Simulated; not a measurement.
Results of a calculation; reference values are marked as such.
Exchange energies: the exact (Fock) value of the Kohn-Sham orbitals and density-functional approximations, as 100 (|E| - |E exact|)/|E exact|, negative where the magnitude is too small. Species: Re [Xe] 4f14 5d5 6s2; Pb4+ [Xe] 4f14 5d10. Level of theory: non-relativistic Kohn-Sham, exchange-only B88, spin-polarised, spherical densities, point nucleus (a radial shooting solver on a logarithmic mesh with Libxc functionals). Every spin shell is full or empty, so the densities are truly spherical. Functionals are evaluated on that one density, not self-consistently.

functional             Re      Pb4+
exact (hartree)  -309.874  -358.147
LDA                 -3.81     -3.79
PBE                 -0.23     -0.37
PBEsol              -1.74     -1.81
revPBE              -0.14     -0.28
PW86                -0.25     -0.43
AM05                -3.60     -3.59
G96                 +0.57     +0.44
APBE                +0.37     +0.21
SCAN                +0.15     +0.03
Tao-Mo              -0.73     -0.86
TASK                -1.81     -1.80
MVS                 +0.14     +0.07

Cost: of two timed runs behind this, the shorter took 0.38 s of wall time and the longer 0.42 s, on one thread (processor not recorded).
